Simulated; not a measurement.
Species: Cm4+. Configuration: [Rn] 5f6. Calculated with a radial shooting solver on a logarithmic mesh with Libxc functionals: scalar-relativistic Kohn-Sham, PBEsol, spin-polarised, spherical densities, point nucleus; open shells are filled with parallel spins first (spin-orbit coupling, left out, can overturn this in heavy ions).

X-ray form factor f0, the Fourier transform of the density (f0(0) = 92):

sin(theta)/lambda (1/angstrom)  f0 (electrons)
0.05                                    91.163
0.1                                     88.789
0.15                                    85.242
0.2                                     80.994
0.25                                    76.495
0.3                                     72.085
0.4                                     64.209
0.5                                     57.762
0.6                                     52.417
0.8                                     43.869
1                                       37.342
1.25                                    31.079
1.5                                     26.080
2                                       18.858

Timing: the run behind this took 0.39 s (wall time) on one thread (processor not recorded).
